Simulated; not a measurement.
Reactions of `[BH2][AlH][CH2][SiH3]`.

Program: an electronic-structure code. Geometries: PBE0-D4/def2-TZVP. ΔE: electronic, gas phase. CBS: MP2 limit from def2 TZ/QZ plus the TZ coupled-cluster correction, frozen cores. This one scheme is used for every species. For Ga, Ge, Se outer-core shells are correlated without core-valence functions, which leaves a few kJ/mol of doubt a bond. Scalar relativity is left out up to krypton. Each species was taken in one conformer, which may not be the lowest.

```tsv
reaction	MP2/CBS(def2) (kJ/mol)	CCSD(T)/CBS(def2) (kJ/mol)
`[BH2][AlH][CH2][SiH3]` + `OB(Cl)CF` → `FCB(Cl)O[SiH3]` + `[BH2][AlH][CH3]`	-89	-88
`[BH2][AlH][CH2][SiH3]` + `C[SiH2]B[SiH3]` → `B[SiH2]B[SiH2]C` + `[AlH2][CH2][SiH3]`	-20	-17
`[BH2][AlH][CH2][SiH3]` + `[OH][Ga]([OH])[SH]` → `[OH][Ga]([SH])[O][SiH3]` + `[BH2][AlH][CH3]`	-88	-88
`[BH2][AlH][CH2][SiH3]` + `NB[SeH]` → `[SiH3]NB[SeH]` + `[BH2][AlH][CH3]`	-32	-32
`[BH2][AlH][CH2][SiH3]` + `CCBCN` → `[NH2][AlH][CH2][SiH3]` + `BCBCC`	-255	-240
`[BH2][AlH][CH2][SiH3]` + CH₃NH₂ → `BNC` + `[AlH2][CH2][SiH3]`	-196	-187
`[BH2][AlH][CH2][SiH3]` + `[GeH3][SeH]` → `[SiH3][Se][GeH3]` + `[BH2][AlH][CH3]`	-61	-57
`[BH2][AlH][CH2][SiH3]` + `CCB(O)S` → `CCB(S)O[SiH3]` + `[BH2][AlH][CH3]`	-75	-74
`[BH2][AlH][CH2][SiH3]` + H₂ → `[BH2][AlH2]` + `C[SiH3]`	1	-6
`[BH2][AlH][CH2][SiH3]` + `OC[SiH2]Cl` → `BOC[SiH2]Cl` + `[AlH2][CH2][SiH3]`	-185	-178
```

Largest T1 diagnostic: 0.015, for `B[SiH2]B[SiH2]C`.

Wall-clock times of runs on species here (2 to 15 atoms): PBE0-D4/def2-TZVP relaxation (25 runs), 0.15 s to 2.3 min each on 2 to 4 threads, plus one NVIDIA H100 GPU for one of the runs; PBE0-D4/def2-TZVP vibrational analysis (16 runs), 0.15 s to 3.5 min each on 2 to 4 threads. They ran on various AMD EPYC, Arm Neoverse and Intel Xeon processors (where recorded). Some hosts and some GPUs were shared, and the program was a development build.
